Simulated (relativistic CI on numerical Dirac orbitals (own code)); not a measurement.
**Electric-dipole lines of Rn³⁶⁺**

These numbers are calculated, not measured: Dirac-Coulomb-Breit CI, orbitals from a KLI potential per configuration, model QED (radiative potential, 1s self-energy scaled to tabulated hydrogen-like ionisation energies), unscaled Slater integrals (own radial code, finite nucleus).

CI space (outside the closed core [Ar] 3d10): 4s2 4p6 4d10 4f4, 4s2 4p6 4d10 4f3 5s, 4s2 4p5 4d10 4f5, 4s2 4p6 4d10 4f2 5s2, 4s2 4p6 4d10 4f2 5s 5p, 4s2 4p6 4d10 4f3 5d, 4s 4p6 4d10 4f5, 4s2 4p6 4d10 4f2 5p2, 4s2 4p6 4d9 4f3 5s2, 4s2 4p6 4d10 4f3 6s. Levels of other configurations are missing.

```csv
λ vac (nm),Lower,Upper,A (s⁻¹),log gf,S velocity/length
2.4532,4s2 4p6 4d10 4f4 5I_4 [1],4s2 4p6 4d10 4f3 5d 5I°_5 [200],1.70e+10,-1.77,0.88
2.4634,4s2 4p6 4d10 4f4 5I_4 [1],4s2 4p6 4d10 4f3 5d 5H°_3 [195],6.91e+11,-0.36,0.89
2.4823,4s2 4p6 4d10 4f4 3F_2 [2],4s2 4p6 4d10 4f3 5d 3D°_1 [199],1.24e+12,-0.46,0.90
2.4838,4s2 4p6 4d10 4f4 5I_5 [3],4s2 4p6 4d10 4f3 5d 5I°_5 [200],6.36e+11,-0.19,0.90
2.4876,4s2 4p6 4d10 4f4 5I_4 [1],4s2 4p6 4d10 4f3 5d 3G°_3 [193],2.50e+11,-0.79,0.90
2.4882,4s2 4p6 4d10 4f4 5I_4 [1],4s2 4p6 4d10 4f3 5d 3H°_4 [192],9.61e+11,-0.10,0.90
2.4896,4s2 4p6 4d10 4f4 3F_2 [2],4s2 4p6 4d10 4f3 5d 3F°_2 [196],4.89e+11,-0.64,0.90
2.4903,4s2 4p6 4d10 4f4 5I_5 [3],4s2 4p6 4d10 4f3 5d 5K°_6 [197],1.62e+11,-0.71,0.90
2.4916,4s2 4p6 4d10 4f4 3F_2 [2],4s2 4p6 4d10 4f3 5d 5H°_3 [195],3.30e+10,-1.67,0.90
2.4983,4s2 4p6 4d10 4f4 5I_4 [1],4s2 4p6 4d10 4f3 5d 5K°_5 [191],2.03e+11,-0.68,0.91
2.5015,4s2 4p6 4d10 4f4 5I_6 [4],4s2 4p6 4d10 4f3 5d 5I°_5 [200],2.18e+09,-2.65,0.91
2.5034,4s2 4p6 4d10 4f4 3G_4 [5],4s2 4p6 4d10 4f3 5d 5I°_5 [200],1.31e+11,-0.87,0.91
2.5061,4s2 4p6 4d10 4f4 5I_6 [4],4s2 4p6 4d10 4f3 5d 5L°_7 [198],5.01e+09,-2.15,0.91
2.5081,4s2 4p6 4d10 4f4 5I_6 [4],4s2 4p6 4d10 4f3 5d 5K°_6 [197],5.41e+09,-2.18,0.91
2.5141,4s2 4p6 4d10 4f4 3G_4 [5],4s2 4p6 4d10 4f3 5d 5H°_3 [195],1.15e+10,-2.12,0.92
2.5141,4s2 4p6 4d10 4f4 3K_7 [7],4s2 4p6 4d10 4f3 5d 5L°_7 [198],2.44e+10,-1.46,0.92
2.5148,4s2 4p6 4d10 4f4 5F_1 [6],4s2 4p6 4d10 4f3 5d 3F°_2 [196],3.59e+09,-2.77,0.92
2.5161,4s2 4p6 4d10 4f4 3K_7 [7],4s2 4p6 4d10 4f3 5d 5K°_6 [197],3.89e+10,-1.32,0.92
2.5164,4s2 4p6 4d10 4f4 3F_2 [2],4s2 4p6 4d10 4f3 5d 3G°_3 [193],3.92e+11,-0.58,0.92
2.5192,4s2 4p6 4d10 4f4 3K_8 [9],4s2 4p6 4d10 4f3 5d 5L°_7 [198],4.17e+10,-1.22,0.92
2.5196,4s2 4p6 4d10 4f4 5I_5 [3],4s2 4p6 4d10 4f3 5d 3H°_4 [192],1.35e+09,-2.94,0.92
2.5221,4s2 4p6 4d10 4f4 5F_3 [8],4s2 4p6 4d10 4f3 5d 3F°_2 [196],4.68e+09,-2.65,0.93
2.5228,4s2 4p6 4d10 4f4 5F_1 [6],4s2 4p6 4d10 4f3 5d 3P°_0 [194],1.87e+10,-2.75,0.93
2.5272,4s2 4p6 4d10 4f4 5G_3 [11],4s2 4p6 4d10 4f3 5d 3F°_2 [196],6.35e+09,-2.52,0.93
2.5301,4s2 4p6 4d10 4f4 5I_5 [3],4s2 4p6 4d10 4f3 5d 5K°_5 [191],9.39e+08,-3.00,0.94
2.5304,4s2 4p6 4d10 4f4 3G_5 [13],4s2 4p6 4d10 4f3 5d 5I°_5 [200],2.71e+10,-1.54,0.93
2.5329,4s2 4p6 4d10 4f4 3P_0 [14],4s2 4p6 4d10 4f3 5d 3D°_1 [199],5.68e+10,-1.79,0.93
2.5373,4s2 4p6 4d10 4f4 3G_5 [13],4s2 4p6 4d10 4f3 5d 5K°_6 [197],1.28e+10,-1.79,0.94
2.5393,4s2 4p6 4d10 4f4 3G_4 [5],4s2 4p6 4d10 4f3 5d 3G°_3 [193],1.13e+10,-2.12,0.94
2.5399,4s2 4p6 4d10 4f4 3G_4 [5],4s2 4p6 4d10 4f3 5d 3H°_4 [192],2.74e+10,-1.62,0.94
2.5414,4s2 4p6 4d10 4f4 3K_6 [15],4s2 4p6 4d10 4f3 5d 5K°_6 [197],1.81e+09,-2.64,0.93
2.5484,4s2 4p6 4d10 4f4 5I_6 [4],4s2 4p6 4d10 4f3 5d 5K°_5 [191],5.80e+09,-2.21,0.94
2.5494,4s2 4p6 4d10 4f4 5I_6 [4],4s2 4p6 4d10 4f3 5d 5L°_6 [190],1.32e+09,-2.78,0.94
2.5496,4s2 4p6 4d10 4f4 5F_3 [8],4s2 4p6 4d10 4f3 5d 3G°_3 [193],9.36e+09,-2.19,0.94
2.5502,4s2 4p6 4d10 4f4 5F_3 [8],4s2 4p6 4d10 4f3 5d 3H°_4 [192],1.01e+10,-2.05,0.94
2.5505,4s2 4p6 4d10 4f4 3G_4 [5],4s2 4p6 4d10 4f3 5d 5K°_5 [191],8.03e+09,-2.06,0.95
2.5517,4s2 4p6 4d10 4f4 5G_2 [10],4s2 4p6 4d10 4f3 5d 3G°_3 [193],1.81e+10,-1.91,0.95
2.5531,4s2 4p6 4d10 4f4 5I_8 [18],4s2 4p6 4d10 4f3 5d 5L°_7 [198],6.78e+09,-2.00,0.94
2.5548,4s2 4p6 4d10 4f4 5G_4 [19],4s2 4p6 4d10 4f3 5d 5I°_5 [200],3.14e+09,-2.47,0.94
2.5577,4s2 4p6 4d10 4f4 3K_7 [7],4s2 4p6 4d10 4f3 5d 5L°_6 [190],2.71e+09,-2.46,0.95
2.5601,4s2 4p6 4d10 4f4 5G_5 [24],4s2 4p6 4d10 4f3 5d 5I°_5 [200],1.09e+10,-1.93,0.95
2.5671,4s2 4p6 4d10 4f4 5G_5 [24],4s2 4p6 4d10 4f3 5d 5K°_6 [197],2.30e+09,-2.53,0.96
2.5737,4s2 4p6 4d10 4f4 5G_6 [28],4s2 4p6 4d10 4f3 5d 5K°_6 [197],4.65e+09,-2.22,0.96
2.5786,4s2 4p6 4d10 4f4 5F_4 [16],4s2 4p6 4d10 4f3 5d 3H°_4 [192],3.56e+09,-2.50,0.96
2.5827,4s2 4p6 4d10 4f4 3K_6 [15],4s2 4p6 4d10 4f3 5d 5K°_5 [191],2.85e+09,-2.50,0.97
```

Terms are leading LS components. Brackets give the number of a level in order of energy, since labels repeat. The list gives strong lines, with weight on those to low levels, among the lowest 200 of 2929 levels, so that lines to higher ones, which can be the strongest, are missing. Levels whose partners in the same complex of configurations lie outside the list can be far off, and so can their lines. Rates are taken at the computed energies, electric ones in the length gauge. A velocity-to-length ratio far from 1 marks an uncertain rate.

At this charge energies of transitions that change n are usually good to better than 1 %, and those within a shell (Δn = 0) to a few per cent. Terms inside the open d or f shell come out 10 to 20 % too wide with unscaled integrals.

LS names give the leading component of a level, which can be under half, so a name can repeat, a term be missing and a line seem to break the LS rules.

The calculation behind this took 2.5 s (wall time) on one thread (processor not recorded).
